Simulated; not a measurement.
Values are calculated unless marked as measured or tabulated.
Species: Hs3+. Configuration: [Rn] 5f14 6d3 7s2 (not the ground configuration). Code: a radial shooting solver on a logarithmic mesh with Libxc functionals. Model: Dirac Kohn-Sham, PBE, spin-unpolarised, spherical densities, finite nucleus; open shells fill j = l - 1/2 first; Fermi nuclear charge, rms radius 5.97 fm (estimated from 0.836 A^(1/3) + 0.57 fm).

Unscreened Slater integrals over Kohn-Sham orbitals (hartree). Large and small components are both included. Empty in this configuration: 6d5/2.

integral            value
F0(7s1/2,7s1/2)   0.38037
F0(7s1/2,6d3/2)   0.42616
G2(7s1/2,6d3/2)   0.14159
F0(7s1/2,6p3/2)   0.45146
G1(7s1/2,6p3/2)  0.069632
F0(7s1/2,5f7/2)   0.48021
G3(7s1/2,5f7/2)  0.025175
F0(7s1/2,6d5/2)   0.41966
G2(7s1/2,6d5/2)   0.15653
F0(6d3/2,6d3/2)   0.51852
F2(6d3/2,6d3/2)   0.27936
F0(6d3/2,6p3/2)   0.57791
F2(6d3/2,6p3/2)   0.29776
G1(6d3/2,6p3/2)   0.35742
G3(6d3/2,6p3/2)   0.22468
F0(6d3/2,5f7/2)   0.63949
F2(6d3/2,5f7/2)   0.20442
G3(6d3/2,5f7/2)  0.071453
G5(6d3/2,5f7/2)  0.056440
F0(6d3/2,6d5/2)   0.50443
F2(6d3/2,6d5/2)   0.27116
G2(6d3/2,6d5/2)   0.27000
G4(6d3/2,6d5/2)   0.18189
F0(6p3/2,6p3/2)   0.67134
F2(6p3/2,6p3/2)   0.36887
F0(6p3/2,5f7/2)   0.78835
F2(6p3/2,5f7/2)   0.31518
G2(6p3/2,5f7/2)   0.15524
G4(6p3/2,5f7/2)   0.12270
F0(6p3/2,6d5/2)   0.55721
F2(6p3/2,6d5/2)   0.27939
G1(6p3/2,6d5/2)   0.32110
G3(6p3/2,6d5/2)   0.20234
F0(5f7/2,5f7/2)    1.1147
F2(5f7/2,5f7/2)   0.56468
F4(5f7/2,5f7/2)   0.37452
F6(5f7/2,5f7/2)   0.27747
F0(5f7/2,6d5/2)   0.61027
F2(5f7/2,6d5/2)   0.18431
F4(5f7/2,6d5/2)  0.092513
G1(5f7/2,6d5/2)  0.068396
G3(5f7/2,6d5/2)  0.059816
G5(5f7/2,6d5/2)  0.047725
F0(6d5/2,6d5/2)   0.49171
F2(6d5/2,6d5/2)   0.26515
F4(6d5/2,6d5/2)   0.17851

Run time: the run behind this took 0.21 s (wall time) on one thread (processor not recorded).
